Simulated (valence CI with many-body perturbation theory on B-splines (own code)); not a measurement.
# Energy levels of Th LXXXVI

Calculated by configuration interaction combined with many-body perturbation theory (CI+MBPT): three valence electrons over a frozen Dirac-Fock core [He], radial functions for each j: 11 s, 11 p, 9 d, 7 f, 5 g, 2 h, 1 i, with the one-electron correlation potential Σ1, the two-electron term Σ2, the three-electron term Σ3, Breit, model QED; selected CI, second order for the rest (own B-spline code, finite nucleus).

The last digits are not significant, and no measured levels were compared; by estimate large intervals hold to a few tenths of a per cent, small ones and those within an open d or f shell to about a per cent.

Levels 46 to 90 of 105, with energies above the lowest level, (2s^2 2p1/2) J=1/2. "Leading %" is the weight of the configuration and term that name the level; weights of strongly mixed levels are sums over their largest components and can fall short. In the jj column 3d3/2^4 stands for four electrons in 3d with j = 3/2. Lifetimes count E1, E2, E3, M1 and M2 decay at the calculated energies, and are blank where another channel may lead or the interval is too uncertain; long ones can be off by a factor of two.

```tsv
No.	Configuration	Term	J	E (Ry)	Leading %	Leading jj	Lifetime
46	2s2p3s	²P°	1/2	1553.9	90	2s 2p3/2 3s (100 %)	922 as
47	2s2p3p	²D	5/2	1554.4	44	2s 2p3/2 3p1/2 (100 %)	849 as
48	2s2p3p	⁴P	3/2	1554.5	45	2s 2p3/2 3p1/2 (100 %)	2.18 fs
49	2s2p3s	²P°	3/2	1554.8	82	2s 2p3/2 3s (100 %)	1.78 fs
50	2s2p3p	²P	1/2	1563.0	46	2s 2p3/2 3p1/2 (99 %)	791 as
51	2s2p3p	²D	3/2	1563.0	60	2s 2p3/2 3p1/2 (99 %)	1.20 fs
52	2p²3s	⁴P	3/2	1574.2	88	2p1/2 2p3/2 3s (100 %)	2.10 fs
53	2p²3s	²P	1/2	1575.2	66	2p1/2 2p3/2 3s (99 %)	1.04 fs
54	2p²3s	²D	5/2	1575.5	66	2p1/2 2p3/2 3s (100 %)	1.91 fs
55	2p²3s	²D	3/2	1576.3	64	2p1/2 2p3/2 3s (100 %)	1.09 fs
56	2p²3p	⁴P°	1/2	1580.7	49	2p1/2 2p3/2 3p1/2 (100 %)	511 as
57	2p²3p	⁴D°	3/2	1581.1	54	2p1/2 2p3/2 3p1/2 (100 %)	510 as
58	2p²3p	²F°	5/2	1582.0	51	2p1/2 2p3/2 3p1/2 (100 %)	511 as
59	2p²3p	²P°	3/2	1587.1	44	2p1/2 2p3/2 3p1/2 (99 %)	534 as
60	2s2p3p	⁴D	7/2	1632.0	100	2s 2p3/2 3p3/2 (100 %)	44.9 fs
61	2s2p3p	²P	3/2	1633.1	55	2s 2p3/2 3p3/2 (100 %)	1.29 fs
62	2s2p3p	⁴P	5/2	1634.9	53	2s 2p3/2 3p3/2 (100 %)	1.40 fs
63	2s2p3p	²S	1/2	1635.4	47	2s 2p3/2 3p3/2 (100 %)	773 as
64	2s2p3d	⁴D°	5/2	1638.7	43	2s 2p3/2 3d3/2 (100 %)	247 as
65	2s2p3d	⁴D°	3/2	1639.3	43	2s 2p3/2 3d3/2 (100 %)	226 as
66	2s2p3d	²F°	7/2	1639.4	46	2s 2p3/2 3d3/2 (99 %)	263 as
67	2s2p3d	⁴P°	1/2	1640.0	81	2s 2p3/2 3d3/2 (100 %)	252 as
68	2s2p3p	²D	5/2	1641.5	71	2s 2p3/2 3p3/2 (100 %)	1.50 fs
69	2s2p3p	²P	3/2	1643.3	57	2s 2p3/2 3p3/2 (100 %)	1.65 fs
70	2s2p3p	²S	1/2	1643.7	59	2s 2p3/2 3p3/2 (100 %)	7.95 fs
71	2s2p3d	²D°	3/2	1647.5	62	2s 2p3/2 3d3/2 (98 %)	232 as
72	2s2p3d	²F°	5/2	1647.8	68	2s 2p3/2 3d3/2 (100 %)	255 as
73	2s2p3d	²P°	1/2	1648.8	72	2s 2p3/2 3d3/2 (99 %)	221 as
74	2s2p3d	⁴F°	9/2	1656.7	100	2s 2p3/2 3d5/2 (100 %)	829 fs
75	2s2p3d	²D°	5/2	1658.9	39	2s 2p3/2 3d5/2 (95 %)	319 as
76	2s2p3d	⁴D°	7/2	1659.3	50	2s 2p3/2 3d5/2 (92 %)	226 as
77	2s2p3d	²D°	3/2	1659.9	30	2s 2p3/2 3d5/2 (74 %)	396 as
78	2p²3p	⁴P°	1/2	1660.8	23	2p1/2 2p3/2 3p3/2 (76 %)	624 as
79	2p²3p	⁴D°	5/2	1660.9	48	2p1/2 2p3/2 3p3/2 (96 %)	984 as
80	2p²3p	²F°	7/2	1661.9	60	2p1/2 2p3/2 3p3/2 (89 %)	676 as
81	2p²3p	²D°	3/2	1662.2	39	2p1/2 2p3/2 3p3/2 (76 %)	632 as
82	2s2p3d	²P°	1/2	1662.5	60	2s 2p3/2 3d5/2 (73 %)	317 as
83	2p²3p	⁴S°	3/2	1664.2	35	2p1/2 2p3/2 3p3/2 (99 %)	987 as
84	2p²3p	²D°	5/2	1664.8	64	2p1/2 2p3/2 3p3/2 (94 %)	941 as
85	2p²3d	⁴F	5/2	1666.3	51	2p1/2 2p3/2 3d3/2 (100 %)	1.83 fs
86	2p²3d	⁴F	3/2	1666.4	43	2p1/2 2p3/2 3d3/2 (100 %)	714 as
87	2s2p3d	²F°	7/2	1666.7	71	2s 2p3/2 3d5/2 (96 %)	934 as
88	2p²3d	⁴D	1/2	1667.2	78	2p1/2 2p3/2 3d3/2 (100 %)	1.18 fs
89	2p²3p	²P°	1/2	1667.3	85	2p1/2 2p3/2 3p3/2 (97 %)	1.01 fs
90	2p²3d	²G	7/2	1667.5	57	2p1/2 2p3/2 3d3/2 (100 %)	4.11 fs
```

The calculation behind this took 96 s on one thread of Arm Neoverse V2. The host was shared with other jobs.
